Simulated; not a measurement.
One geometry of cis-V(NHMe2)2Cl4 (C₄H₁₄Cl₄N₂V), several levels of theory.

```yaml
crystal:
  periodic: [false, false, false]
  atoms:
    - {symbol: C, position_ang: [-1.632277, -1.167348, 1.773483]}
    - {symbol: C, position_ang: [-1.233394, 1.183372, 2.088004]}
    - {symbol: C, position_ang: [1.943345, 0.482012, -2.253518]}
    - {symbol: C, position_ang: [1.996785, -1.052877, -0.386409]}
    - {symbol: Cl, position_ang: [-1.096610, 0.550415, -3.221079]}
    - {symbol: Cl, position_ang: [-3.131809, 0.649439, -0.661806]}
    - {symbol: Cl, position_ang: [-0.324979, 2.458819, -0.643500]}
    - {symbol: Cl, position_ang: [-0.857990, -1.933573, -1.170542]}
    - {symbol: N, position_ang: [-0.871681, -0.001367, 1.281421]}
    - {symbol: N, position_ang: [1.340180, 0.129545, -0.955637]}
    - {symbol: V, position_ang: [-0.976031, 0.291619, -1.016549]}
    - {symbol: H, position_ang: [0.119808, -0.189937, 1.453498]}
    - {symbol: H, position_ang: [-1.252261, -2.088437, 1.317798]}
    - {symbol: H, position_ang: [-2.685019, -1.044606, 1.480733]}
    - {symbol: H, position_ang: [-1.567023, -1.237765, 2.873270]}
    - {symbol: H, position_ang: [-1.167928, 0.950833, 3.165139]}
    - {symbol: H, position_ang: [-0.575945, 2.024101, 1.843930]}
    - {symbol: H, position_ang: [-2.265821, 1.468657, 1.842225]}
    - {symbol: H, position_ang: [1.491363, 0.930822, -0.335880]}
    - {symbol: H, position_ang: [1.528706, 1.437231, -2.597479]}
    - {symbol: H, position_ang: [1.687267, -0.292580, -2.989725]}
    - {symbol: H, position_ang: [3.042034, 0.558361, -2.164390]}
    - {symbol: H, position_ang: [3.076693, -0.871352, -0.240022]}
    - {symbol: H, position_ang: [1.548427, -1.328254, 0.579710]}
    - {symbol: H, position_ang: [1.864140, -1.907111, -1.062685]}
basis:
  gaussian: {orbitals: def2-SVP, initial_orbitals: start.molden}
magnetization: {spin_polarized: true, initial_magnetization: 1}
hamiltonian: {xc: pbe0, dispersion: d4}
scf: {omitted_lower_state_checks: [starts]}
output: {orbitals: {seedname: orbitals}}
```

The file start.molden holds the orbitals of an earlier run on this structure, at another level or in another basis.

```sh
$ dft run in.yaml --threads 2 --pin off --events-out ev --progress --plain --max-ram 22528MiB --backend cuda --devices 0, --max-vram 18GiB
```

It prints (some lines left out):

```
Functional definition: PBE0
2594 factors; integrals over basis functions are off by at most 1.4e-3 eV
mean field evaluation 1: about -83084.7437 eV, gradient 7.8e0 eV
mean field evaluation 2: about -83085.0727 eV, gradient 2.2e-1 eV
mean field evaluation 4: about -83085.6616 eV, gradient 4.1e-3 eV
mean field evaluation 8: about -83085.6617 eV, gradient 1.5e-5 eV
mean field -83085.66167466 eV, -3053.3417490594 hartree, gradient 2.7e-6 eV, S^2 0.771770; 0 other end points of the search recorded, 0 dependent functions left out
reference -83085.66174030 eV, -3053.3417514719 hartree; 72, 71 occupied and 185, 186 virtual orbitals, 2594 factors
Total energy: -83086.51319130 eV, -3053.3730417187 hartree
Checks for a lower state left out: starts
```

Hardware: 2 threads of AMD EPYC 7R13 on a shared host and a share (18 GiB) of an NVIDIA H100 80GB HBM3. Wall time 5.5 s, peak host memory 0.99 GiB.

As the first input, with `gaussian: {orbitals: def2-TZVP, fitting: {mean_field: def2-universal-jkfit}, initial_orbitals: start.molden}`, `hamiltonian: {xc: r2scan, dispersion: d4}` (abridged; 8 s):

```
Functional definition: r2SCAN
mean field -83137.55101453 eV, -3055.2486471278 hartree, gradient 9.5e-6 eV, S^2 0.772333
Total energy: -83137.82644209 eV, -3055.2587689039 hartree
Checks for a lower state left out: starts
```

The first input with `gaussian: {orbitals: def2-TZVP, fitting: {mean_field: def2-universal-jkfit}, initial_orbitals: start.molden}`, `hamiltonian: {xc: {name: B3LYP}, dispersion: d4}` (abridged; 6 s):

```
Functional definition: B3LYP
mean field -83147.44677018 eV, -3055.6123094405 hartree, gradient 8.1e-6 eV, S^2 0.764889
Total energy: -83148.99627383 eV, -3055.6692526493 hartree
Checks for a lower state left out: starts
```

First input, but with `gaussian: {orbitals: def2-TZVP, initial_orbitals: start.molden}`, `correlation: {method: mp2}` and without the key `hamiltonian` (abridged; 5.5 s):

```
Functional definition: HF
mean field -82986.03828658 eV, -3049.6806570747 hartree, gradient 2.7e-6 eV, S^2 0.788628
31 core orbitals not correlated: weight in the atoms' cores, before any rotation towards them, 1.000 or more for the frozen orbitals, at most 0.000 for the correlated occupied ones
second order -63.97498773 eV of doubles, -0.00000000 eV of singles
Total energy: -83050.01327431 eV, -3052.0316945100 hartree
Checks for a lower state left out: starts
```

As the first input, with `gaussian: {orbitals: def2-TZVP, initial_orbitals: start.molden}`, `hamiltonian: {xc: pbe}`, `correlation: {method: rpa}` and without the key `output` (abridged; 7 s):

```
Functional definition: PBE
mean field -83109.38429067 eV, -3054.2135391181 hartree, gradient 7.9e-6 eV, S^2 0.763466
31 core orbitals not correlated: weight in the atoms' cores, before any rotation towards them, 1.000 or more for the frozen orbitals, at most 0.000 for the correlated occupied ones
Total energy: -83084.35551964 eV, -3053.2937487479 hartree
Checks for a lower state left out: starts
```

Geometry: r2SCAN-D4/def2-SVP.

B3LYP takes the VWN-RPA correlation. Correlated methods freeze 31 core orbitals; core or outer-core shells of V are correlated, in sets that lack core-valence functions. Single mean-field runs in def2-TZVP are fitted with def2-universal-jkfit. Another isomer (doublet) lies 0.37 eV lower at PBE0-D4/def2-TZVP; other spin states weren't run for this one.
